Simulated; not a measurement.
Results at the PBE0-D4/def2-TZVP geometry: LUMO energy (ωB97M-V/def2-TZVPP) 1.80 eV; HOMO–LUMO gap (PBE0/def2-TZVPP) 7.71 eV; HOMO energy (PBE/def2-TZVPP) -6.30 eV.

Task: Which molecule gave them?
A. `COC=S`
B. `BB1OC1F`
C. `OB(O)[SiH3]`
D. `C[C@H]1O[Si@H]1F`

Result: D. The others give `COC=S`: 0.60, 5.04, -5.38; `BB1OC1F`: -0.55, 5.55, -6.72; `OB(O)[SiH3]`: 1.57, 8.32, -7.13.

Wall-clock times of runs on species here: PBE0-D4/def2-TZVP vibrational analysis (3 runs), 75 s to 1.8 min each. They ran on 2 threads of various Arm Neoverse and Intel Xeon processors. Shared hosts; development build.
